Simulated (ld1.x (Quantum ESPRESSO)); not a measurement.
# At: ultrasoft pseudisation with LDA (PZ), fully relativistic reference atom.

- Element: At (Z = 85)
- Generator: ld1.x (Quantum ESPRESSO) 7.5
- Type: ultrasoft
- Functional: LDA (PZ)
- Relativity: fully relativistic
- Frozen core: [Xe]
- Valence charge: 31
- Reference configuration: 4f14 5d10 6s2 6p5
- Partial waves: 6s (bound): rcut 1.15, rcutus 1.55 bohr; 6s channel at -0.4 Ry: rcut 1.15, rcutus 1.55 bohr; 6p (bound): rcut 1.40, rcutus 1.75 bohr; 6p channel at 1.9 Ry: rcut 1.40, rcutus 1.75 bohr; 5d (bound): rcut 1.35, rcutus 1.75 bohr; 5d channel at 0.65 Ry: rcut 1.35, rcutus 1.75 bohr; 4f (bound): rcut 0.50, rcutus 0.65 bohr; 4f channel at -13.25 Ry: rcut 0.50, rcutus 0.65 bohr
- Local potential: all-electron potential smoothed inside 1.10 bohr (lloc = -2)
- Core correction: a·sin(br)/r model core inside 0.55 bohr
- Augmentation charge: PSQ, radius 0.55 bohr

Open shells are filled in proportion to 2j + 1 (rel_dist='average').

All-electron outer shells of the reference configuration (LDA (PZ), scalar-relativistic, ld1.x):

| shell | level (eV) | outermost node (bohr) | outermost maximum (bohr) |
| --- | --- | --- | --- |
| 4f | -194.85 | – | 0.33 |
| 5s | -186.73 | 0.43 | 0.74 |
| 5p | -116.90 | 0.46 | 0.81 |
| 5d | -39.73 | 0.49 | 0.97 |
| 6s | -19.66 | 0.93 | 1.70 |
| 6p | -6.85 | 1.07 | 2.16 |

(1) Does this generation succeed?

## Answers

(1) No. ld1.x (Quantum ESPRESSO) 7.5 stopped with "compute_chi: chi too large beyond r_c": the function χ = (ε − T − V_loc)φ does not vanish beyond the cutoff radius.

Timing: a run of the calculation behind this lasted 0.23 s of wall time on one thread (processor not recorded).
